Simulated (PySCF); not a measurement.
C3H7O, doublet, geometry from GFN2-xTB; CCSD/3-21G (PySCF).

This input is right and runs as meant.

PySCF was given this input:
```python
from pyscf import gto, scf, cc

mol = gto.M(
    atom='''
C    -1.892236   -0.248061    0.135975
C    -0.542414    0.341782    0.244124
C     0.629470   -0.258106   -0.428940
O     1.865415    0.254680    0.015637
H    -1.840306   -1.279455   -0.206796
H    -2.410016   -0.217702    1.097006
H    -2.517989    0.310569   -0.570488
H    -0.425745    1.310688    0.699193
H     0.606466   -1.358356   -0.316190
H     0.620820   -0.056391   -1.513885
H     1.874534    0.239525    0.979100
''',
    basis='3-21g',
    charge=0,
    spin=1,
    verbose=4,
)

mf = scf.UHF(mol)
mf.kernel()

mycc = cc.CCSD(mf)
mycc.kernel()
print('E(CCSD) = %.10f' % mycc.e_tot)
```

It converges to -191.82724 Eh.

Edit:
```diff
     atom='''
-C    -1.892236   -0.248061    0.135975
-C    -0.542414    0.341782    0.244124
-C     0.629470   -0.258106   -0.428940
-O     1.865415    0.254680    0.015637
-H    -1.840306   -1.279455   -0.206796
-H    -2.410016   -0.217702    1.097006
-H    -2.517989    0.310569   -0.570488
-H    -0.425745    1.310688    0.699193
-H     0.606466   -1.358356   -0.316190
-H     0.620820   -0.056391   -1.513885
-H     1.874534    0.239525    0.979100
+C    -1.89223601   -0.24806103    0.13597528
+C    -0.54241439    0.34178157    0.24412449
+C     0.62947001   -0.25810594   -0.42893963
+O     1.86541480    0.25467953    0.01563737
+H    -1.84030574   -1.27945500   -0.20679639
+H    -2.41001552   -0.21770240    1.09700624
+H    -2.51798949    0.31056854   -0.57048766
+H    -0,42574496    1.31068765    0.69919261
+H     0.60646553   -1.35835618   -0.31618966
+H     0.62082017   -0.05639144   -1.51388513
+H     1.87453379    0.23952489    0.97910034
 ''',
```

Q: What happens when this is run?

A: A coordinate of atom 8 has a decimal comma. The run ends without an error, but with the wrong result: -191.66521 Eh against -191.82724 Eh for the correct input (101.7 kcal/mol). Signs: nuclear repulsion 113.76 Eh in place of 122.35 Eh; <S^2> 1.77 in place of 0.76.

Edit:
```diff
 mf = scf.UHF(mol)
-mf.kernel()
```

Q: What happens when this is run?

A: The SCF wasn't run ahead of the correlated step. The program accepts it and gives the same energy as the correct input, -191.82724 Eh, so here the slip does no harm.

Edit:
```diff
     charge=0,
-    spin=1,
+    spin=3,
 )
```

Q: What does the program do after this edit?

A: The spin was typed as 3, another state of the same parity. The run ends without an error, but with the wrong result: -191.52564 Eh against -191.82724 Eh for the correct input (189.3 kcal/mol). Signs: electrons (alpha, beta) 18, 15 in place of 17, 16; <S^2> 3.77 in place of 0.76.
